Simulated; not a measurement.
Results of a calculation; reference values are marked as such.
Ionisation of Th+, [Rn] 6d1 7s2, to Th2+, [Rn] 5f1 6d1, under several functionals. Dirac Kohn-Sham, spin-unpolarised, spherical densities, finite nucleus; open shells are shared between the two j in proportion to 2j + 1; a radial shooting solver on a logarithmic mesh with Libxc functionals.

| functional | E(Th+) (hartree) | Exc (hartree) | IE (eV) | -e(HOMO) (eV) | <r> HOMO (bohr) | IE error (eV) |
|---|---|---|---|---|---|---|
| PBE | -26521.8894 | -459.0743 | 12.153 | 9.251 | 2.906 | +0.053 |
| LDA (Slater exchange, VWN5 correlation) | -26508.4986 | -445.5734 | 12.435 | 9.416 | 2.904 | +0.335 |
| LDA (Slater exchange, Perdew-Wang correlation) | -26508.4622 | -445.5368 | 12.442 | 9.415 | 2.904 | +0.342 |
| BLYP | -26523.1504 | -460.3411 | 12.328 | 9.058 | 2.918 | +0.228 |
| RPBE | -26522.5687 | -459.7589 | 11.972 | 9.200 | 2.904 | -0.128 |
| BP86 | -26524.6067 | -461.8159 | 12.373 | 9.386 | 2.907 | +0.273 |

NIST Atomic Spectra Database: 12.1 eV (measured). Closest: PBE. The Delta-SCF values span 0.47 eV, the total energies 16.14 hartree. The highest occupied level is 6d5/2. Spin polarisation and multiplet splitting are left out, so open shells lie too high by an amount that depends on their filling. Sharing an open shell by 2j + 1 raises it above the true ground level by a part of the spin-orbit splitting, which enters the differences from NIST.

Beside tabulated values, note that spin-unpolarised runs miss the spin-polarisation part of the exchange energy of open shells.

Timing: 12 timed runs behind this needed 0.2 to 0.23 s of wall time each (median 0.22 s), on one thread (processor not recorded).
